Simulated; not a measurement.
Ga(TeMe2)F3 (C2H6F3GaTe), relaxed as a singlet with RKS PBE-D4/def2-SVP, starting from the GFN2-xTB geometry. Force threshold 0.02 eV/Å.

In the def2 sets Te takes a core potential; there is no spin–orbit coupling.

Start:

| atom | x (Å) | y (Å) | z (Å) |
| --- | --- | --- | --- |
| Ga1 | -1.5752 | 1.1525 | -0.4836 |
| Te2 | 0.8165 | 0.9287 | 0.6070 |
| C3 | 1.5528 | -0.1718 | -1.0921 |
| C4 | 0.1505 | -0.8283 | 1.6606 |
| H5 | 0.7474 | -0.7913 | -1.4841 |
| H6 | 2.4004 | -0.7826 | -0.7886 |
| H7 | 1.8631 | 0.5442 | -1.8499 |
| H8 | -0.5037 | -1.4018 | 1.0057 |
| H9 | 1.0099 | -1.4201 | 1.9677 |
| H10 | -0.4086 | -0.5016 | 2.5346 |
| F11 | -1.5888 | 2.2963 | -1.8159 |
| F12 | -2.7304 | 1.5083 | 0.7939 |
| F13 | -1.7339 | -0.5326 | -1.0554 |

| step | energy (eV) | largest force component (eV/Å) | SCF passes |
| --- | --- | --- | --- |
| 1 | -69964.2656 | 0.635 | 20 |
| 2 | -69964.3635 | 0.300 | 20 |
| 3 | -69964.3725 | 0.186 | 19 |
| 4 | -69964.3759 | 0.143 | 21 |
| 5 | -69964.3821 | 0.046 | 20 |
| 6 | -69964.3830 | 0.018 | 20 |

Force components are those of the run's own axes.

End:

```xyz
13

Ga   -1.6012    1.1155   -0.4994
Te    0.8676    0.9431    0.6316
C     1.5398   -0.1658   -1.1099
C     0.1277   -0.8203    1.6613
H     0.6681   -0.7615   -1.4374
H     2.4056   -0.7918   -0.8305
H     1.8228    0.5732   -1.8818
H    -0.4971   -1.3557    0.9232
H     0.9812   -1.4229    2.0185
H    -0.4909   -0.4652    2.5058
F    -1.5146    2.2909   -1.8224
F    -2.6740    1.4649    0.8706
F    -1.6350   -0.6043   -1.0297
```

By distances, no bond broke or formed. The bond that changes most is Ga1–Te2, from 2.64 to 2.72 Å (atoms count from 1).

No frequencies were taken in this run, so the end may be a saddle point.

Hardware: 4 threads of Arm Neoverse V1 on a shared host. Wall time 12 s.
